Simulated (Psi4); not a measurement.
Here is a job for Psi4.
```
memory 2 GB

molecule {
1 2
Te   -0.00025533    0.04223806    0.00196862
H    -1.17931590   -1.10419009   -0.07625629
H     1.19259301   -1.09218903   -0.02611171
}

set {
  basis def2-svp
  reference uks
}

energy('tpss')
print_variables()
```

Estimate the number of basis functions that TPSS/def2-SVP (Psi4) returns for this input.

36

What is the computed <S^2> (TPSS/def2-SVP)?

0.753

Predict the total energy from TPSS/def2-SVP.

-268.771787 Ha

These values belong to the state on which the SCF converged, which isn't shown to be the lowest.
